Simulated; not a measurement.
# Nudged elastic band run: C₂H₆Al₂

input.yaml

```yaml
crystal:
  periodic: [false, false, false]
  atoms:
    - { symbol: Al, position_ang: [-1.117404, 2.091495, 0.072402] }
    - { symbol: C, position_ang: [-0.178897, 0.460931, -0.46584] }
    - { symbol: C, position_ang: [0.177688, -0.461456, 0.465335] }
    - { symbol: Al, position_ang: [1.11768, -2.091375, -0.072274] }
    - { symbol: H, position_ang: [-1.420577, 2.24698, 1.631618] }
    - { symbol: H, position_ang: [-1.56137, 3.212197, -0.974148] }
    - { symbol: H, position_ang: [0.081981, 0.246593, -1.508214] }
    - { symbol: H, position_ang: [-0.083373, -0.247146, 1.507645] }
    - { symbol: H, position_ang: [1.421763, -2.246918, -1.631295] }
    - { symbol: H, position_ang: [1.562508, -3.21129, 0.974761] }
basis:
  gaussian: { orbitals: "6-31G*" }
hamiltonian:
  xc: pbe0
neb:
  order_check: false
  images: 9
  f_tol: 0.03
  max_iterations: 44
  final_atoms:
    - { symbol: Al, position_ang: [-1.18501651, 1.34671232, 0.14781302] }
    - { symbol: C, position_ang: [0.35785886, 0.31839011, -0.62216198] }
    - { symbol: C, position_ang: [1.33151674, -0.41897932, -0.00721481] }
    - { symbol: Al, position_ang: [-1.02465434, -1.25083906, 0.24510715] }
    - { symbol: H, position_ang: [-1.02763228, 1.69516461, 1.70351746] }
    - { symbol: H, position_ang: [-2.11469382, 2.10099097, -0.89835896] }
    - { symbol: H, position_ang: [0.29570581, 0.17409765, -1.71145512] }
    - { symbol: H, position_ang: [1.50908906, -0.34272018, 1.06798874] }
    - { symbol: H, position_ang: [2.03322778, -1.0547768, -0.54662469] }
    - { symbol: H, position_ang: [-0.17540229, -2.56802931, 0.62137919] }
  initial_path:
    images:
      - { positions_ang: [[-1.117404, 2.091495, 0.072402], [-0.178897, 0.460931, -0.46584], [0.177688, -0.461456, 0.465335], [1.11768, -2.091375, -0.072274], [-1.420577, 2.24698, 1.631618], [-1.56137, 3.212197, -0.974148], [0.081981, 0.246593, -1.508214], [-0.083373, -0.247146, 1.507645], [1.421763, -2.246918, -1.631295], [1.562508, -3.21129, 0.974761]] }
      - { positions_ang: [[-1.09541046, 2.05633844, 0.04783015], [-0.15459988, 0.42397118, -0.49784232], [0.18462436, -0.47274048, 0.46065616], [1.12629343, -2.10486011, -0.08411975], [-1.39125674, 2.20001471, 1.60056406], [-1.55052557, 3.18884077, -0.96499493], [0.12015881, 0.1792082, -1.52817735], [-0.09065077, -0.22805785, 1.49091242], [1.26926605, -2.0055673, -1.45366138], [1.58209976, -3.23713656, 0.92882293]] }
      - { positions_ang: [[-1.07341693, 2.02118188, 0.02325831], [-0.13030275, 0.38701137, -0.52984463], [0.19156072, -0.48402496, 0.45597733], [1.13490687, -2.11834521, -0.09596549], [-1.36193648, 2.15304942, 1.56951013], [-1.53968113, 3.16548454, -0.95584187], [0.15833662, 0.11182341, -1.5481407], [-0.09792854, -0.2089697, 1.47417984], [1.1167691, -1.76421661, -1.27602777], [1.60169153, -3.26298313, 0.88288486]] }
      - { positions_ang: [[-1.05142339, 1.98602531, -0.00131354], [-0.10600563, 0.35005155, -0.56184695], [0.19849707, -0.49530944, 0.45129849], [1.1435203, -2.13183032, -0.10781124], [-1.33261622, 2.10608412, 1.53845619], [-1.5288367, 3.14212831, -0.9466888], [0.19651443, 0.04443861, -1.56810405], [-0.10520631, -0.18988155, 1.45744726], [0.96427215, -1.52286591, -1.09839415], [1.62128329, -3.28882969, 0.83694679]] }
      - { positions_ang: [[-1.02942985, 1.95086875, -0.02588539], [-0.08170851, 0.31309174, -0.59384927], [0.20543343, -0.50659392, 0.44661965], [1.15213374, -2.14531542, -0.11965699], [-1.30329596, 2.05911883, 1.50740225], [-1.51799227, 3.11877207, -0.93753573], [0.23469224, -0.02294618, -1.5880674], [-0.11248408, -0.1707934, 1.44071468], [0.8117752, -1.28151522, -0.92076054], [1.64087505, -3.31467626, 0.79100872]] }
      - { positions_ang: [[-1.00743632, 1.91571219, -0.05045723], [-0.05741139, 0.27613192, -0.62585158], [0.21236979, -0.5178784, 0.44194082], [1.16074717, -2.15880053, -0.13150274], [-1.2739757, 2.01215354, 1.47634832], [-1.50714783, 3.09541584, -0.92838266], [0.27287005, -0.09033098, -1.60803075], [-0.11976184, -0.15170525, 1.4239821], [0.65927825, -1.04016452, -0.74312692], [1.66046681, -3.34052282, 0.74507065]] }
      - { positions_ang: [[-1.04295235, 1.80191222, -0.01080318], [0.02564266, 0.28458356, -0.62511366], [0.43619918, -0.49809858, 0.35210969], [0.72366687, -1.97720824, -0.05618076], [-1.22470702, 1.94875576, 1.52178215], [-1.62865703, 2.89653087, -0.92237792], [0.2774372, -0.03744525, -1.62871562], [0.20600834, -0.18990823, 1.35278343], [0.93406816, -1.04308697, -0.70382647], [1.29329299, -3.18602412, 0.72033236]] }
      - { positions_ang: [[-1.07846839, 1.68811224, 0.02885087], [0.10869671, 0.2930352, -0.62437574], [0.66002857, -0.47831877, 0.26227856], [0.28658657, -1.79561594, 0.01914122], [-1.17543833, 1.88535797, 1.56721597], [-1.75016623, 2.69764589, -0.91637318], [0.28200435, 0.01544047, -1.6494005], [0.53177852, -0.22811122, 1.28158476], [1.20885806, -1.04600943, -0.66452603], [0.92611917, -3.03152542, 0.69559407]] }
      - { positions_ang: [[-1.11398443, 1.57431227, 0.06850492], [0.19175076, 0.30148684, -0.62363782], [0.88385796, -0.45853895, 0.17244744], [-0.15049374, -1.61402365, 0.0944632], [-1.12616965, 1.82196018, 1.6126498], [-1.87167543, 2.49876092, -0.91036844], [0.28657151, 0.0683262, -1.67008537], [0.8575487, -0.26631421, 1.21038608], [1.48364797, -1.04893189, -0.62522558], [0.55894535, -2.87702672, 0.67085577]] }
      - { positions_ang: [[-1.14950047, 1.46051229, 0.10815897], [0.27480481, 0.30993847, -0.6228999], [1.10768735, -0.43875913, 0.08261631], [-0.58757404, -1.43243136, 0.16978517], [-1.07690097, 1.7585624, 1.65808363], [-1.99318463, 2.29987595, -0.9043637], [0.29113866, 0.12121193, -1.69077024], [1.18331888, -0.30451719, 1.13918741], [1.75843788, -1.05185434, -0.58592513], [0.19177153, -2.72252801, 0.64611748]] }
      - { positions_ang: [[-1.18501651, 1.34671232, 0.14781302], [0.35785886, 0.31839011, -0.62216198], [1.33151674, -0.41897932, -0.00721481], [-1.02465434, -1.25083906, 0.24510715], [-1.02763228, 1.69516461, 1.70351746], [-2.11469382, 2.10099097, -0.89835896], [0.29570581, 0.17409765, -1.71145512], [1.50908906, -0.34272018, 1.06798874], [2.03322778, -1.0547768, -0.54662469], [-0.17540229, -2.56802931, 0.62137919]] }
```

Run as:

```bash
$ dft run input.yaml --threads 1 --pin off --max-ram 2048MiB --backend cpu --events-out ev --progress --plain --runs-dir out
```

Output, in part (warnings, iteration lines, the closing report on the highest movable image, with atoms numbered from 0):

```
NEB end point (image 0): max|allowed force component| = 1.222e-2 eV/Å (the criterion of neb.relax_end_points is 1.000e-2)
NEB end point (image 10): max|allowed force component| = 2.189e-2 eV/Å (the criterion of neb.relax_end_points is 1.000e-2)
NEB iter   1: max|band force component| = 3.071e1 eV/Å  barrier→ = 11.1931 eV  barrier← = 11.2007 eV  Δτ_max = 0.1980 Å  (286 SCF iters)
NEB iter   2: max|band force component| = 1.332e1 eV/Å  barrier→ = 5.8738 eV  barrier← = 5.8814 eV  Δτ_max = 0.1971 Å  (268 SCF iters)
NEB iter   3: max|band force component| = 5.788e0 eV/Å  barrier→ = 3.7518 eV  barrier← = 3.7594 eV  Δτ_max = 0.2000 Å  (267 SCF iters)
NEB iter   4: max|band force component| = 2.735e0 eV/Å  barrier→ = 2.9330 eV  barrier← = 2.9406 eV  Δτ_max = 0.1914 Å  (264 SCF iters)
NEB iter   5: max|band force component| = 2.636e0 eV/Å  barrier→ = 2.5681 eV  barrier← = 2.5757 eV  Δτ_max = 0.2000 Å  (261 SCF iters)
NEB iter   6: max|band force component| = 2.296e0 eV/Å  barrier→ = 2.2092 eV  barrier← = 2.2168 eV  Δτ_max = 0.2000 Å  (252 SCF iters)
NEB iter   7: max|band force component| = 1.876e0 eV/Å  barrier→ = 2.2106 eV  barrier← = 2.2182 eV  Δτ_max = 0.2000 Å  (249 SCF iters)
NEB iter   8: max|band force component| = 1.645e0 eV/Å  barrier→ = 2.2432 eV  barrier← = 2.2508 eV  Δτ_max = 0.2000 Å  (250 SCF iters)
NEB iter   9: max|band force component| = 1.645e0 eV/Å  barrier→ = 2.1048 eV  barrier← = 2.1124 eV  Δτ_max = 0.2000 Å  (250 SCF iters)
NEB iter  10: max|band force component| = 1.418e0 eV/Å  barrier→ = 2.0555 eV  barrier← = 2.0631 eV  Δτ_max = 0.1997 Å  (239 SCF iters)
NEB iter  11: max|band force component| = 9.824e-1 eV/Å  barrier→ = 2.1088 eV  barrier← = 2.1164 eV  Δτ_max = 0.1998 Å  (245 SCF iters)
NEB iter  12: max|band force component| = 6.904e-1 eV/Å  barrier→ = 2.1838 eV  barrier← = 2.1914 eV  Δτ_max = 0.2000 Å  (243 SCF iters)
NEB iter  13: max|band force component| = 5.795e-1 eV/Å  barrier→ = 2.2426 eV  barrier← = 2.2502 eV  Δτ_max = 0.1999 Å  (245 SCF iters)
NEB iter  14: max|band force component| = 6.825e-1 eV/Å  barrier→ = 2.3775 eV  barrier← = 2.3851 eV  Δτ_max = 0.2000 Å  (247 SCF iters)
NEB iter  15: max|band force component| = 7.236e-1 eV/Å  barrier→ = 2.6174 eV  barrier← = 2.6249 eV  Δτ_max = 0.1003 Å  (251 SCF iters)
NEB iter  16: max|band force component| = 8.477e-1 eV/Å  barrier→ = 2.7279 eV  barrier← = 2.7355 eV  Δτ_max = 0.1002 Å  (237 SCF iters)
NEB iter  17: max|band force component| = 7.632e-1 eV/Å  barrier→ = 2.7045 eV  barrier← = 2.7121 eV  Δτ_max = 0.1004 Å  (243 SCF iters)
NEB iter  18: max|band force component| = 9.114e-1 eV/Å  barrier→ = 2.4733 eV  barrier← = 2.4809 eV  Δτ_max = 0.1003 Å  (246 SCF iters)
NEB iter  19: max|band force component| = 9.707e-1 eV/Å  barrier→ = 2.1309 eV  barrier← = 2.1385 eV  Δτ_max = 0.0999 Å  (240 SCF iters)
NEB iter  20: max|band force component| = 1.074e0 eV/Å  barrier→ = 1.9767 eV  barrier← = 1.9843 eV  Δτ_max = 0.1000 Å  (242 SCF iters)
NEB iter  21: max|band force component| = 1.355e0 eV/Å  barrier→ = 2.1733 eV  barrier← = 2.1809 eV  Δτ_max = 0.0501 Å  (249 SCF iters)
NEB iter  22: max|band force component| = 6.762e-1 eV/Å  barrier→ = 2.1985 eV  barrier← = 2.2061 eV  Δτ_max = 0.0999 Å  (229 SCF iters)
NEB iter  23: max|band force component| = 7.883e-1 eV/Å  barrier→ = 2.3613 eV  barrier← = 2.3689 eV  CI = image 5  Δτ_max = 0.2000 Å  (239 SCF iters)
NEB iter  24: max|band force component| = 1.431e0 eV/Å  barrier→ = 2.5895 eV  barrier← = 2.5971 eV  CI = image 5  Δτ_max = 0.1011 Å  (244 SCF iters)
NEB iter  25: max|band force component| = 1.593e0 eV/Å  barrier→ = 2.5586 eV  barrier← = 2.5662 eV  CI = image 5  Δτ_max = 0.0502 Å  (237 SCF iters)
NEB iter  26: max|band force component| = 9.603e-1 eV/Å  barrier→ = 2.5487 eV  barrier← = 2.5563 eV  CI = image 5  Δτ_max = 0.0500 Å  (236 SCF iters)
NEB iter  27: max|band force component| = 5.172e-1 eV/Å  barrier→ = 2.5392 eV  barrier← = 2.5468 eV  CI = image 5  Δτ_max = 0.1006 Å  (235 SCF iters)
NEB iter  28: max|band force component| = 3.733e-1 eV/Å  barrier→ = 2.5328 eV  barrier← = 2.5404 eV  CI = image 5  Δτ_max = 0.1960 Å  (236 SCF iters)
NEB iter  29: max|band force component| = 4.471e-1 eV/Å  barrier→ = 2.5316 eV  barrier← = 2.5392 eV  CI = image 5  Δτ_max = 0.0920 Å  (234 SCF iters)
NEB iter  30: max|band force component| = 3.165e-1 eV/Å  barrier→ = 2.5310 eV  barrier← = 2.5386 eV  CI = image 5  Δτ_max = 0.0978 Å  (222 SCF iters)
NEB iter  31: max|band force component| = 3.023e-1 eV/Å  barrier→ = 2.5308 eV  barrier← = 2.5384 eV  CI = image 5  Δτ_max = 0.0537 Å  (216 SCF iters)
NEB iter  32: max|band force component| = 1.885e-1 eV/Å  barrier→ = 2.5307 eV  barrier← = 2.5383 eV  CI = image 5  Δτ_max = 0.0196 Å  (205 SCF iters)
NEB iter  33: max|band force component| = 6.140e-2 eV/Å  barrier→ = 2.5307 eV  barrier← = 2.5382 eV  CI = image 5  Δτ_max = 0.0109 Å  (201 SCF iters)
NEB iter  34: max|band force component| = 3.000e-2 eV/Å  barrier→ = 2.5306 eV  barrier← = 2.5382 eV  CI = image 5  Δτ_max = 0.0000 Å  (418 SCF iters)
Total energy: -15351.39717966 eV, -564.1534408018 hartree
Atom 0 at    -1.260396     1.660977     0.051302 Å, force    -0.000149    -0.000151    -0.001044 eV/Å
Atom 1 at     0.112533     0.345440    -0.344983 Å, force    -0.003895     0.005969    -0.002277 eV/Å
Atom 2 at     0.767914    -0.343601     0.598343 Å, force     0.005698    -0.005812    -0.002703 eV/Å
Atom 3 at     0.840146    -1.896716    -0.793344 Å, force     0.001650    -0.004070     0.000755 eV/Å
Atom 4 at    -1.028674     2.557816     1.343954 Å, force    -0.000443    -0.000052    -0.000047 eV/Å
Atom 5 at    -2.548664     1.770092    -0.875907 Å, force     0.000230     0.000486    -0.000867 eV/Å
Atom 6 at     0.301503    -0.005874    -1.418309 Å, force    -0.000379     0.002028     0.006200 eV/Å
Atom 7 at     0.833610    -0.111247     1.657477 Å, force    -0.001011     0.001414     0.001528 eV/Å
Atom 8 at     2.053290    -0.995468    -0.166765 Å, force    -0.002503    -0.000356    -0.001530 eV/Å
Atom 9 at    -0.071263    -2.981407    -0.051778 Å, force     0.000801     0.000542    -0.000016 eV/Å
Dipole moment:    -0.081285     0.219105     0.159110 e Å
```

The forces met the threshold. Neighbouring images differ by up to 1.7 eV, so the band resolves the path poorly. A vibrational analysis at the climbing image gives one clearly imaginary mode, 1138i cm⁻¹: a first-order saddle point. The orbitals stay closed-shell, which can raise the energy where a bond breaks towards radicals; this wasn't checked here.

Final band (atoms are numbered from 1 in the order of the input):

```csv
image,path coordinate (Å),energy (kcal/mol),Al4–H9 (Å),Al1–Al4 (Å),C2–Al4 (Å)
0,0.00,0.0,1.60,4.74,2.89
1,0.94,0.5,1.60,4.72,2.87
2,1.87,1.9,1.59,4.64,2.79
3,2.81,4.1,1.59,4.48,2.61
4,3.75,19.5,1.55,4.19,2.37
5,4.68,58.4,1.64,4.22,2.40
6,5.56,27.2,2.32,4.68,2.95
7,6.43,23.5,2.77,4.31,2.83
8,7.30,13.4,2.93,3.57,2.27
9,8.17,5.5,3.04,2.97,2.22
10,9.05,-0.2,3.16,2.60,2.26
```

Time of the run: 19 min on 1 thread of Arm Neoverse V1, with other jobs on the host, peak memory 0.18 GiB.
